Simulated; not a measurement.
Question: Np III, configuration [Rn] 5f5 (the NIST ground configuration). All-electron calculation, scalar-relativistic Kohn-Sham, PBE, spin-polarised, spherical densities, point nucleus; open shells are filled with parallel spins first (spin-orbit coupling, left out, can overturn this in heavy ions). Program: a radial shooting solver on a logarithmic mesh with Libxc functionals. Some entries of the table are withheld. Estimate them.

orbital,occ.,eigenvalue (eV),r(max) (bohr),<r^2> (bohr^2)
1s down,1,-119239.0,0.007952,0.0002532
1s up,1,-119239.0,0.007952,0.0002532
2s up,1,-22394.48,0.04745,0.003780
2s down,1,-22394.48,0.04745,0.003780
2p up,3,-18520.24,0.04071,0.003405
2p down,3,-18520.24,0.04071,0.003405
3s up,1,-5681.476,0.1344,0.02422
3s down,1,-5681.042,0.1344,0.02422
3p up,3,-4609.600,0.1376,0.02611
3p down,3,-4609.146,0.1375,0.02611
3d up,5,-3699.120,0.1125,0.02177
3d down,5,-3698.769,0.1125,0.02176
4s up,1,-1464.436,0.2992,0.1116
4s down,1,-1464.152,0.2992,0.1116
4p up,3,-1114.671,0.3205,0.1308
4p down,3,-1114.439,0.3205,0.1308
4d up,5,-769.2642,0.3234,0.1425
4d down,5,-769.0099,0.3235,0.1425
4f up,7,-405.1350,0.2804,0.1412
4f down,7,-404.7215,0.2805,0.1411
5s up,1,-334.9034,0.6207,0.4771
5s down,1,-333.4723,0.6199,0.4751
5p up,3,-226.6121,0.6908,0.6096
5p down,3,-224.6725,0.6896,0.6063
5d up,5,-114.4025,(1),0.8510
5d down,5,-111.9193,(2),0.8456
6s up,1,-61.2914,1.323,(3)
6s down,1,-58.5495,1.326,(4)
6p up,3,-35.7361,1.589,3.598
6p down,3,-33.5651,1.602,3.712
5f up,5,-15.2501,1.033,2.570
5f down,0,-12.6604,1.031,2.855

Answer: 
(1) 5d up r(max) (bohr): 0.7806
(2) 5d down r(max) (bohr): 0.7781
(3) 6s up <r^2> (bohr^2): 2.335
(4) 6s down <r^2> (bohr^2): 2.369

Cost: the calculation behind this took 0.75 s on one thread (processor not recorded).
